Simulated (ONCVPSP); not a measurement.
# Configuration tests for Ca (ONCV)

```json
{
  "Element": "calcium (Ca)",
  "Generator": "ONCVPSP 4.0.1",
  "Type": "optimised norm-conserving Vanderbilt (ONCV)",
  "Functional": "LDA (Perdew-Zunger)",
  "Relativity": "scalar-relativistic",
  "Frozen core": "[Ne]",
  "Valence charge": "10",
  "Reference configuration": "3s2 3p6 4s2",
  "Partial waves": "3s+4s: rc 1.75 bohr, ncon 4, nbas 9, qcut 7.2 1/bohr, 2 projectors; 3p: rc 1.80 bohr, ncon 4, nbas 9, qcut 6.1 1/bohr, 2 projectors, debl 1.2 Ha; d scattering state at 0.28 Ha: rc 1.45 bohr, ncon 3, nbas 6, qcut 6.2 1/bohr, 2 projectors, debl 0.7 Ha",
  "Local potential": "polynomial inside 1.25 bohr (lpopt 5, dvloc0 4 Ha)",
  "Core correction": "Teter function, fcfact 4.25, rcfact 1.25"
}
```

In the d channel the program set the typed energies aside and used 0.050, 0.750 Ha.

Energies are relative to the spin-unpolarised reference configuration 3s2 3p6 4s2; without spin polarisation the order of configurations can differ from experiment.

```tsv
valence configuration	charge	ΔE all-electron (eV)	error AE − PS (meV)
3s2 3p6 4s1	+1	6.463	-0.3
3s2 3p6 4s0	+2	18.413	-1.6
3s2 3p6 4s1.5	+0.5	2.567	-0.1
3s2 3p6 4s0 4p1	+1	9.585	-0.8
```

Levels in the configuration 3s2 3p6 4s0 4p1:

| level | all-electron (eV) | pseudo (eV) |
| --- | --- | --- |
| 3s | -55.031 | -55.045 |
| 3p | -36.125 | -36.132 |
| 4p | -6.628 | -6.628 |

Run time: the ONCVPSP run behind this took 2.6 s of wall time on one thread (processor not recorded).
